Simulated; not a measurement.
A set of 12 reactions (group exchange), with CCSD(T)/CBS values in kJ/mol:

| reaction | ΔE |
| --- | --- |
| `C[SiH](N)BF` + `CCOCN` → `C[SiH](N)CN` + `CCOBF` | -226.0 |
| `[I][Ga]([I])[I]` + `O=C1C=CC(=O)O1` → `[I][GaH][I]` + `O=C1C=C(I)C(=O)O1` | 180.1 |
| `C[SiH2]C=C(F)F` + `C#C[SiH2]F` → `C#C[SiH2][SiH2]C` + `FC=C(F)F` | 264.8 |
| `[CH3][SnH]([AlH2])[SiH3]` + `CC1C=COC1` → `[AlH2][CH]1C=COC1` + `[CH3][SnH]([CH3])[SiH3]` | 27.7 |
| `C=CS[SiH2]N` + `C[SiH3]` → `N[SiH2][SiH3]` + `C=CSC` | 119.0 |
| `[GeH3][O][GeH3]` + `C/C=C(\N)F` → `[F][GeH2][O][GeH3]` + `C/C=C/N` | -140.8 |
| `[SiH3][Si]1(Cl)CN1` + `FC(F)Cl` → `FC(F)([SiH3])Cl` + `Cl[SiH]1CN1` | 33.0 |
| `O[SiH](O)S[SiH](O)Cl` + `C[SiH3]` → `C[SiH2][SiH](O)Cl` + `O[SiH](O)S` | 82.8 |
| `[OH][Zr]([OH])([OH])[Cl]` + `C[Se]CC=N` → `C[Se][Zr]([OH])([OH])[OH]` + `N=CCCl` | 101.5 |
| `[SiH3][Si]1(Cl)CN1` + `ClC1C=C1` → `Cl[SiH]1CN1` + `[SiH3]C1(Cl)C=C1` | 10.8 |
| `BC(O)O` + `BCO[SiH3]` → `BC(B)O[SiH3]` + `OCO` | -27.2 |
| `C[SiH2][GeH2][SH]` + `CBr` → `C[SiH2]CBr` + `[SH][GeH3]` | 22.6 |

Program: an electronic-structure code. Geometries: PBE0-D4/def2-TZVP. ΔE: electronic, gas phase. CCSD(T)/CBS is the MP2 limit (def2-TZVPP, def2-QZVPP) plus CCSD(T) − MP2 in def2-TZVPP, frozen cores. This one scheme is used for every species. Double bonds are as drawn, so ΔE can hold a change between cis and trans. DFT in def2-TZVPP. B3LYP here is the variant with VWN-RPA as its local correlation; programs differ in this. Elements past krypton have def2 core potentials. For Br, Ga, Ge, I, Se, Sn, Zr outer-core shells are correlated without core-valence functions, which leaves a few kJ/mol of doubt a bond. Scalar relativity is left out up to krypton. Each species was taken in one conformer, which may not be the lowest. Close contacts that the SMILES don't draw, and that count in the energies: O···B 1.66 Å in `BC(O)O`.

**Question.** Give the mean, mean absolute and largest difference (level minus CCSD(T)/CBS, kJ/mol) for: PBE-D4, r2SCAN-D4, PBE0-D4, B3LYP-D4, ωB97M-V, B2PLYP, PBE, PBE0, MP2/def2-TZVPP, SCS-MP2/def2-TZVPP, CCSD/def2-TZVPP, HF/def2-QZVPP, MP2/def2-QZVPP, CCSD/CBS(def2). (Estimate.)

**Answer.** The program gave:
```
             level  mean  mean absolute  largest
            PBE-D4  -0.6           13.3    -39.5
         r2SCAN-D4   0.5            5.1    -13.0
           PBE0-D4   1.2            8.8    -28.7
          B3LYP-D4  -0.2            4.0    -15.2
           ωB97M-V  -0.2            3.8      8.6
            B2PLYP   0.3            1.3      3.6
               PBE  -0.6           13.9    -38.2
              PBE0   1.2            9.6    -27.3
    MP2/def2-TZVPP   0.8            5.9     14.7
SCS-MP2/def2-TZVPP   0.2            3.7     10.5
   CCSD/def2-TZVPP   0.5            2.3      5.7
     HF/def2-QZVPP   2.6            9.3     25.8
    MP2/def2-QZVPP   0.6            6.6     18.1
    CCSD/CBS(def2)   0.5            2.0      6.0
```

The largest T1 diagnostic in the set is 0.017, for `O=C1C=CC(=O)O1` (customary mark 0.02).

CCSD(T)/CBS is a level of theory with its own doubt, and the functionals carry their triple-zeta basis error, so these figures describe this set and don't rank the functionals.

Wall times of runs on species here (4 to 15 atoms): PBE-D4/def2-TZVPP single point (45 runs), 0.75 to 14 s each on 2 to 4 threads, plus one NVIDIA H100 GPU for 4 of the runs; B3LYP-D4/def2-TZVPP single point (45 runs), 0.9 to 11 s each on 2 to 4 threads, plus one NVIDIA H100 GPU for 4 of the runs; B97M-V/def2-TZVPP single point (28 runs), 2.5 to 16 s each on 2 to 4 threads, plus one NVIDIA H100 GPU for 3 of the runs; wB97M-V/def2-TZVPP single point (45 runs), 2.7 to 22 s each on 2 to 4 threads, plus one NVIDIA H100 GPU for 4 of the runs; PBE0-D4/def2-TZVP relaxation (45 runs), 2.9 to 88 s each on 2 to 4 threads, plus one NVIDIA H100 GPU for 4 of the runs; PBE0-D4/def2-TZVP vibrational analysis (26 runs), 18 s to 4.4 min each on 2 to 4 threads, plus one NVIDIA H100 GPU for 2 of the runs. They ran on various AMD EPYC, Arm Neoverse and Intel Xeon processors (where recorded). Some hosts and some GPUs were shared with other jobs. The program was a development build.
